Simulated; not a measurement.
The numbers below are computed, except where a source is named.
Effect of the nuclear size on the rutherfordium ion Rf6+, [Rn] 5f12. Level of theory: Dirac Kohn-Sham, relativistic LDA (MacDonald-Vosko exchange, VWN5 correlation), spin-unpolarised, spherical densities, finite nucleus; open shells fill j = l - 1/2 first; Fermi nuclear charge, rms radius 5.95 fm (a radial shooting solver on a logarithmic mesh with Libxc functionals). The rms radius is varied about that value; shifts are against it.

| rms radius (fm) | total energy shift (eV) | density at nucleus (e/bohr^3) | 1s1/2 shift (meV) | 2s1/2 shift (meV) | 5p1/2 shift (meV) | 6s1/2 shift (meV) | 6p1/2 shift (meV) | 5f7/2 shift (meV) | 7s1/2 (empty) shift (meV) |
|---|---|---|---|---|---|---|---|---|---|
| 5.0066 | -349 | 1.921e+07 | -128000 | -24800 | -54.0 | -105 | -8.91 | 10.6 | -25.4 |
| 5.7567 | -73.6 | 1.727e+07 | -27100 | -5230 | -11.4 | -22.1 | -1.89 | 2.23 | -5.36 |
| 5.9532 | 0 | 1.683e+07 | 0.000 | 0.000 | 0.000 | 0.000 | 0.000 | 0.000 | 0.000 |
| 6.227 | 104 | 1.627e+07 | 38100 | 7350 | 16.1 | 31.1 | 2.66 | -3.14 | 7.53 |
| 7.0426 | 419 | 1.48e+07 | 154000 | 29700 | 65.4 | 126 | 10.8 | -12.7 | 30.4 |

Slopes of the eigenvalues against <r^2> in GHz/fm^2, as finite differences over the two radii next to the reference (eigenvalue slopes, not the field-shift constants of lines): 1s1/2 2800000, 2s1/2 539000, 5p1/2 1180, 6s1/2 2280, 6p1/2 195, 5f7/2 -230, 7s1/2 (empty) 553.

Timing: 5 timed runs behind this took 0.15 s of wall time each, on one thread (processor not recorded).
